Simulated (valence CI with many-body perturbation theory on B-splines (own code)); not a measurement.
## From CI to CI+MBPT in Cm XLVIII

Calculated by valence CI with perturbative core correlation (CI+MBPT): three valence electrons over a frozen Dirac-Fock core [Kr] 4d10, a basis of 8 s, 8 p, 9 d, 9 f, 6 g, 3 h, 2 i functions for each j, with the one-electron correlation potential Σ1 (screened to all orders), the two-electron term Σ2, the three-electron term Σ3, Breit, model QED; selected single and double excitations, second order for the rest, scaled by the run's own slope (own B-spline code, finite nucleus).

The last digits are not significant, and no measured levels were compared; by estimate large intervals hold to a few tenths of a per cent, small ones and those within an open d or f shell to about a per cent. Core correlation moves these levels by up to 6800 cm⁻¹, and in measured spectra 5 to 20 % of such shifts remained as error; rates that hang on mixing are uncertain with them. Only levels of the ground parity were solved; by the run's estimate the other parity begins above the list, which can be wrong where configurations are misplaced.

Each rung adds one term. CI alone is the Dirac-Coulomb CI over the frozen core; QED comes last and gives the full result, which names the levels. Energies are above (4f5/2^3) J=9/2 on the same rung, in eV.

Levels are named by their leading jj configuration (3d3/2^4 stands for four electrons in 3d with j = 3/2), which in mixed levels can hold well under half, so a name can repeat and another be missing. Letters in brackets count levels of one name in rising energy.

| Level | CI alone | + Σ1 | + Σ2 | + Σ3 | + Breit | Full |
| --- | --- | --- | --- | --- | --- | --- |
| (4f5/2^3) J=3/2 | 7.854 | 7.866 | 7.300 | 7.376 | 7.695 | 7.696 |
| (4f5/2^3) J=5/2 | 12.815 | 12.839 | 12.219 | 12.254 | 12.579 | 12.583 |
| (4f5/2^2 4f7/2) J=11/2 [a] | 16.958 | 17.110 | 17.339 | 17.355 | 16.707 | 16.774 |
| (4f5/2^2 4f7/2) J=9/2 [a] | 21.197 | 21.351 | 21.406 | 21.379 | 20.832 | 20.898 |
| (4f5/2^2 4f7/2) J=13/2 | 24.037 | 24.208 | 24.276 | 24.294 | 23.314 | 23.386 |
| (4f5/2^2 4f7/2) J=5/2 [a] | 24.033 | 24.194 | 23.944 | 23.967 | 23.668 | 23.735 |
| (4f5/2^2 4f7/2) J=3/2 [a] | 24.127 | 24.288 | 24.042 | 24.183 | 23.943 | 24.010 |
| (4f5/2^2 4f7/2) J=7/2 [a] | 24.529 | 24.691 | 24.588 | 24.556 | 24.086 | 24.153 |
| (4f5/2^2 4f7/2) J=15/2 | 28.162 | 28.338 | 28.192 | 28.212 | 27.028 | 27.100 |
| (4f5/2^2 4f7/2) J=7/2 [b] | 27.951 | 28.123 | 27.727 | 27.755 | 27.452 | 27.523 |
| (4f5/2^2 4f7/2) J=1/2 | 30.470 | 30.641 | 30.020 | 30.166 | 29.905 | 29.973 |
| (4f5/2^2 4f7/2) J=5/2 [b] | 30.575 | 30.742 | 30.087 | 30.174 | 30.004 | 30.070 |
| (4f5/2^2 4f7/2) J=3/2 [b] | 30.659 | 30.829 | 30.175 | 30.282 | 30.051 | 30.119 |
| (4f5/2^2 4f7/2) J=11/2 [b] | 31.183 | 31.358 | 30.869 | 30.978 | 30.224 | 30.294 |
| (4f5/2^2 4f7/2) J=9/2 [b] | 33.598 | 33.792 | 33.199 | 33.230 | 32.578 | 32.655 |
| (4f5/2 4f7/2^2) J=13/2 [a] | 37.565 | 37.862 | 38.176 | 38.190 | 36.900 | 37.030 |
| (4f5/2 4f7/2^2) J=9/2 [a] | 41.408 | 41.717 | 41.836 | 41.805 | 40.725 | 40.858 |
| (4f5/2 4f7/2^2) J=7/2 [a] | 42.184 | 42.488 | 42.449 | 42.450 | 41.583 | 41.711 |
| (4f5/2 4f7/2^2) J=15/2 | 42.762 | 43.078 | 43.194 | 43.228 | 41.611 | 41.748 |
| (4f5/2 4f7/2^2) J=11/2 [a] | 42.795 | 43.107 | 43.276 | 43.216 | 41.985 | 42.118 |
| (4f5/2 4f7/2^2) J=3/2 [a] | 43.573 | 43.887 | 43.843 | 43.975 | 43.178 | 43.311 |
| (4f5/2^2 4f7/2) J=7/2 [c] | 44.892 | 45.136 | 44.335 | 44.363 | 43.844 | 43.941 |
| (4f5/2 4f7/2^2) J=5/2 [a] | 46.048 | 46.368 | 46.303 | 46.365 | 45.451 | 45.586 |
| (4f5/2 4f7/2^2) J=9/2 [b] | 46.891 | 47.204 | 46.845 | 46.893 | 45.948 | 46.080 |
| (4f5/2 4f7/2^2) J=11/2 [b] | 48.576 | 48.905 | 48.718 | 48.767 | 47.450 | 47.588 |
| (4f5/2 4f7/2^2) J=1/2 | 48.094 | 48.415 | 48.093 | 48.282 | 47.473 | 47.608 |
| (4f5/2 4f7/2^2) J=13/2 [b] | 49.550 | 49.873 | 49.690 | 49.827 | 48.339 | 48.474 |
| (4f5/2 4f7/2^2) J=17/2 | 51.043 | 51.370 | 51.096 | 51.144 | 49.278 | 49.413 |
| (4f5/2 4f7/2^2) J=3/2 [b] | 50.615 | 50.943 | 50.376 | 50.485 | 49.674 | 49.810 |
| (4f5/2 4f7/2^2) J=5/2 [b] | 52.058 | 52.384 | 51.917 | 51.929 | 51.200 | 51.334 |
| (4f5/2 4f7/2^2) J=7/2 [b] | 55.934 | 56.234 | 55.148 | 55.207 | 54.568 | 54.687 |

Q: How does the ionisation energy move along the ladder, and which term matters most?

A: CI alone 2419.3, + Σ1 2423.3, + Σ2 2430.8, + Σ3 2430.8, + Breit 2429.9, + QED 2430.1 eV. The largest step is Σ2, 7.5 eV. NIST lists 2410 ± 120 eV (theoretical).

The run behind this took 77 s of wall time on one thread of Intel Xeon at 2.3 GHz. The host was shared with other jobs.
